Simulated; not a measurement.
Task: Name a neutral molecule of C, F, Ge, Te, Zn and H with size of the dipole moment (B3LYP/def2-TZVPP) between 0.65 and 0.95 D and HOMO energy (B3LYP/def2-TZVPP) between -6.45 and -6.15 eV (PBE0-D4/def2-TZVP geometry).

Result: `[CH3][Zn][Te][GeH2][F]` (0.69 D, -6.29 eV). Other molecules can fit too; these were computed, each in one conformer that needn't be the lowest.

B3LYP here is the variant with VWN-RPA as its local correlation; programs differ in this.

Wall-clock time of a run on this molecule: PBE0-D4/def2-TZVP vibrational analysis, 82 s. It ran on one NVIDIA H100 GPU, with 2 threads of AMD EPYC 7R13. Shared host and GPU; development build.
